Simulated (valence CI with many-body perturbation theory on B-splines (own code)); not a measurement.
## Ts14+: E2, M1 decay

Level of theory: configuration interaction combined with many-body perturbation theory (CI+MBPT): three valence electrons over a frozen Dirac-Fock core [Rn] 5f14, radial functions for each j: 7 s, 7 p, 8 d, 6 f, 4 g, 1 h, with the one-electron correlation potential Σ1 (screened to all orders), the two-electron term Σ2, the three-electron term Σ3, Breit, model QED; selected single and double excitations, second order for the rest, scaled by the run's own slope (own B-spline code, finite nucleus).

No measured spectrum was set against this ion. As an estimate, terms of the open shell hold to 2 to 4 % of their energy, and close levels can change places. Excitations out of the core, of the other parity, are not computed and may begin above about 49.7 eV (a cautious bound); beyond it only levels of the ground parity were kept, without lifetimes. The start configuration was taken from a lighter ion of the sequence.

Lines 1 to 50 of 119 in falling wavelength, among levels below 400890 cm⁻¹, chosen from the decays that carry over 1 % of a level's rate. Wavelengths and rates use the calculated energies, so an error of 3000 cm⁻¹ moves a line at 820.3 nm by 25 % and its rate by three times that or more. Electric multipoles are in the length gauge, E1 and E2 with the static RPA response of the core. Weak lines are less certain than strong ones. Lines between different terms over intervals too small for the method are left out, as are lines whose strength nearly cancels.

Levels are named by their leading jj configuration (3d3/2^4 stands for four electrons in 3d with j = 3/2), which in mixed levels can hold well under half, so a name can repeat and another be missing. Letters in brackets count levels of one name in rising energy.

```csv
λ vac (nm),Upper,Lower,Type,A (s⁻¹),Branch %
820.3,(6d3/2^2 6d5/2) J=7/2,(6d3/2^2 6d5/2) J=5/2 [a],M1,2.39e+01,61.5
383.0,(6d3/2 6d5/2^2) J=7/2 [b],(6d3/2 6d5/2^2) J=7/2 [a],M1,4.02e+01,1.3
379.1,(6d3/2^2 6d5/2) J=5/2 [b],(6d3/2^2 6d5/2) J=7/2,M1,1.88e+01,2.7
311.5,(6d3/2^2 6d5/2) J=5/2 [b],(6d3/2^2 6d5/2) J=3/2,M1,1.04e+02,14.8
282.6,(6d3/2 6d5/2^2) J=3/2 [b],(6d3/2 6d5/2^2) J=1/2,M1,9.56e+01,1.4
267.0,(6d3/2 6d5/2^2) J=3/2 [b],(6d3/2 6d5/2^2) J=3/2 [a],M1,1.43e+02,2.2
259.3,(6d3/2^2 6d5/2) J=5/2 [b],(6d3/2^2 6d5/2) J=5/2 [a],M1,3.01e+01,4.3
240.2,(6d5/2^3) J=3/2,(6d3/2 6d5/2^2) J=3/2 [b],M1,2.53e+02,2.1
239.2,(6d3/2 6d5/2^2) J=3/2 [a],(6d3/2^2 6d5/2) J=5/2 [b],M1,1.85e+02,1.6
212.2,(6d3/2 6d5/2^2) J=5/2 [a],(6d3/2^2 6d5/2) J=5/2 [b],M1,1.13e+03,18.9
183.7,(6d5/2^3) J=5/2,(6d3/2 6d5/2^2) J=3/2 [b],M1,6.72e+02,4.3
177.4,(6d3/2 6d5/2^2) J=5/2 [b],(6d3/2^2 6d5/2) J=5/2 [b],M1,1.38e+03,37.6
173.3,(6d3/2 6d5/2^2) J=7/2 [b],(6d3/2^2 6d5/2) J=5/2 [b],M1,3.80e+02,12.6
172.5,(6d3/2 6d5/2^2) J=7/2 [a],(6d3/2^2 6d5/2) J=7/2,M1,1.76e+03,18.3
171.8,(6d5/2^3) J=9/2,(6d3/2 6d5/2^2) J=11/2,M1,3.80e+02,3.3
169.0,(6d3/2^2 6d5/2) J=5/2 [a],(6d3/2^3) J=3/2,M1,5.06e+03,100.0
166.2,(6d3/2 6d5/2 7s) J=7/2 [a],(6d3/2^2 7s) J=5/2,M1,4.83e+03,3.2
159.1,(6d3/2 6d5/2^2) J=9/2,(6d3/2^2 6d5/2) J=9/2,M1,3.44e+03,62.1
157.0,(6d3/2 6d5/2^2) J=9/2,(6d3/2^2 6d5/2) J=7/2,M1,2.08e+03,37.5
155.0,(6d5/2^3) J=3/2,(6d3/2 6d5/2^2) J=5/2 [b],M1,4.77e+02,4.0
152.3,(6d3/2^2 6d5/2) J=3/2,(6d3/2^3) J=3/2,M1,4.00e+03,99.6
147.0,(6d3/2 6d5/2^2) J=3/2 [a],(6d3/2^2 6d5/2) J=1/2,M1,1.19e+03,10.4
143.6,(6d5/2^3) J=9/2,(6d3/2 6d5/2^2) J=9/2,M1,4.56e+03,39.2
142.7,(6d3/2 6d5/2^2) J=1/2,(6d3/2^2 6d5/2) J=1/2,M1,6.78e+03,92.4
142.5,(6d3/2 6d5/2^2) J=7/2 [a],(6d3/2^2 6d5/2) J=5/2 [a],M1,7.82e+03,81.5
140.1,(6d3/2^2 6d5/2) J=7/2,(6d3/2^3) J=3/2,E2,1.50e+01,38.5
139.8,(6d3/2^2 6d5/2) J=1/2,(6d3/2^3) J=3/2,M1,1.49e+03,95.4
139.8,(6d3/2^2 6d5/2) J=1/2,(6d3/2^3) J=3/2,E2,6.70e+01,4.3
138.0,(6d3/2 6d5/2 7s) J=5/2 [a],(6d3/2^2 7s) J=3/2,M1,4.79e+03,3.1
136.0,(6d3/2 6d5/2^2) J=5/2 [a],(6d3/2^2 6d5/2) J=7/2,M1,2.04e+02,3.4
135.6,(6d5/2^3) J=3/2,(6d3/2 6d5/2^2) J=5/2 [a],M1,3.74e+03,31.0
135.3,(6d3/2 6d5/2^2) J=3/2 [a],(6d3/2^2 6d5/2) J=3/2,M1,6.93e+03,60.3
134.6,(6d3/2 6d5/2^2) J=11/2,(6d3/2^2 6d5/2) J=9/2,M1,2.30e+03,99.0
132.7,(6d5/2^3) J=9/2,(6d3/2 6d5/2^2) J=7/2 [a],M1,6.55e+03,56.3
131.6,(6d3/2 6d5/2^2) J=1/2,(6d3/2^2 6d5/2) J=3/2,M1,4.22e+02,5.8
131.6,(6d5/2^3) J=5/2,(6d3/2 6d5/2^2) J=7/2 [b],M1,1.44e+03,9.2
130.6,(6d3/2 6d5/2 7s) J=5/2 [b],(6d3/2^2 7s) J=5/2,M1,2.75e+03,1.3
129.8,(6d5/2^3) J=3/2,(6d3/2 6d5/2^2) J=1/2,M1,2.87e+03,23.8
129.3,(6d5/2^3) J=5/2,(6d3/2 6d5/2^2) J=5/2 [b],M1,2.14e+03,13.7
126.5,(6d5/2^3) J=3/2,(6d3/2 6d5/2^2) J=3/2 [a],M1,4.42e+03,36.6
126.2,(6d3/2 6d5/2^2) J=5/2 [a],(6d3/2^2 6d5/2) J=3/2,M1,3.96e+03,66.3
126.2,(6d3/2 6d5/2^2) J=3/2 [b],(6d3/2^2 6d5/2) J=5/2 [b],M1,3.72e+03,56.4
124.4,(6d3/2 6d5/2^2) J=3/2 [a],(6d3/2^2 6d5/2) J=5/2 [a],M1,3.06e+03,26.7
120.8,(6d3/2 6d5/2^2) J=5/2 [b],(6d3/2^2 6d5/2) J=7/2,M1,1.88e+03,51.1
120.1,(6d3/2 6d5/2^2) J=7/2 [b],(6d3/2^2 6d5/2) J=9/2,M1,1.03e+03,34.2
120.1,(6d3/2 6d5/2^2) J=7/2 [b],(6d3/2^2 6d5/2) J=9/2,E2,5.89e+01,1.9
118.9,(6d3/2 6d5/2^2) J=7/2 [b],(6d3/2^2 6d5/2) J=7/2,M1,1.22e+03,40.4
116.7,(6d3/2 6d5/2^2) J=5/2 [a],(6d3/2^2 6d5/2) J=5/2 [a],M1,5.78e+02,9.7
115.5,(6d5/2^3) J=5/2,(6d3/2 6d5/2^2) J=5/2 [a],M1,4.14e+03,26.5
108.8,(6d5/2^3) J=5/2,(6d3/2 6d5/2^2) J=3/2 [a],M1,4.40e+03,28.2
```

Run time: the run behind this took 2 min of wall time on one thread of Intel Xeon at 2.3 GHz. The host was shared with other jobs.
